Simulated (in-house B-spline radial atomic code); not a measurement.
**HSE06 excitations of No2+**

Method: HSE06. Computed with a B-spline radial code for spherical atoms: linear response of the closed shell [Rn] 5f14 with the functional's adiabatic kernel; scalar-relativistic (spin-free one-electron X2C), finite nucleus, no spin-orbit coupling, no double excitations, S, P, D and F terms only; shells from n = 4 respond. Only terms of natural parity with L up to 3 were computed.

Spin-orbit coupling is strong here, so these LS terms don't match observed levels.

Command:
```bash
python run_td.py task.json out
```
Settings (radii: box in bohr, nucleus in fm):
```
Z                        102
electrons                100
configuration            [Rn] 5f14
hamiltonian              x2c
method                   hse06
box_radius               29.48
rms_radius               5.89892
intervals                72
```

Run time, properties included: 18 s on 1 thread of Arm Neoverse N1 (shared host).

The lowest states, in the order of their Tamm-Dancoff energies; the method's threshold (minus the highest occupied level) is 22.538 eV. Labels give the largest channel, * marks a mixed state, and oscillator strengths are full-response dipole values. Semilocal kernels can invert the small singlet-triplet splittings of Rydberg terms. Energies in eV:

| state | full response | Tamm-Dancoff | oscillator strength |
| --- | --- | --- | --- |
| 5f → 7s 3F | 5.484 | 5.494 | - |
| 5f → 7s 1F | ? | ? | - |
| 5f → 6d 3P | 7.566 | 7.654 | - |
| 5f → 6d 3F | 8.122 | 8.160 | - |
| 5f → 6d 1F | 8.638 | 8.647 | - |
| 5f → 6d 1P | 9.592 | 9.990 | 0.283 |
| 5f → 7p 3D | 11.518 | 11.525 | - |
| 5f → 7p 1D | 11.744 | 11.755 | - |
| 5f → 8s 3F | ? | ? | - |
| 5f → 8s 1F | 15.915 | 15.916 | - |

(1) Where does 5f → 8s 3F lie?

(2) Where does 5f → 7s 1F lie?

(3) How large is the singlet-triplet splitting of 5f → 7s (F terms) in Tamm-Dancoff?

(4) What polarisabilities and dispersion coefficient does the method give?

## Answers

(1) At 15.880 eV in full response, 15.881 eV in Tamm-Dancoff.

(2) At 5.640 eV in full response, 5.643 eV in Tamm-Dancoff.

(3) 0.149 eV, from the unrounded values.

(4) Dipole 8.481 bohr³, quadrupole 20.63 bohr⁵, C6 60.18 hartree·bohr⁶ for two such species.
